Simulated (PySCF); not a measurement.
Al2Br4Cl2, singlet, geometry from GFN2-xTB (such geometries of metal compounds can be far from the true shape). Base run: DF-B3LYP/6-31G (PySCF).

Here is a job for PySCF.
```python
from pyscf import gto, scf, dft

mol = gto.Mole()
mol.atom = '''
    Al    1.57595536    0.00517341    0.00804786
    Al   -1.57595536   -0.00517341   -0.00804786
    Cl   -0.00501825    1.56010127   -0.02019171
    Br    2.60933037   -0.00076430    2.00133907
    Br    2.62957257    0.01796212   -1.97458581
    Cl    0.00501825   -1.56010127    0.02019171
    Br   -2.62979808    0.05214538    1.97367844
    Br   -2.60910486   -0.06934319   -2.00043169
'''
mol.basis = '6-31g'
mol.verbose = 4
mol.build()

mf = dft.RKS(mol)
mf.xc = 'b3lyp'
mf = mf.density_fit(auxbasis='def2-universal-jkfit')
mf.kernel()
mf.analyze()
```

Each row names what was changed in the base input (with any setting that the change needs).

```tsv
change	E (Eh)	HOMO (eV)	HOMO-LUMO gap (eV)	core-seconds (rough)	outcome
base	-11700.77122	-8.76	6.62	30	converged
functional = mn15	-11701.42287	-9.75	8.31	60	converged
functional = m06	-11700.24936	-9.06	7.20	70	converged
functional = b3lyp; dispersion = d3bjm	-11700.82651	-8.76	6.62	50	converged
functional = m062x	-11700.68114	-10.34	9.01	70	converged
functional = b97-1	-11699.90779	-8.81	6.80	40	converged
functional = lda,vwn	-11681.36948	-7.90	4.93	60	converged
functional = mn12l	-11695.77938	-8.34	6.31	100	converged
functional = b97m_v	-	-	-	-	cut at the time limit
```

Absolute energies of different levels of theory aren't comparable as measures of quality.
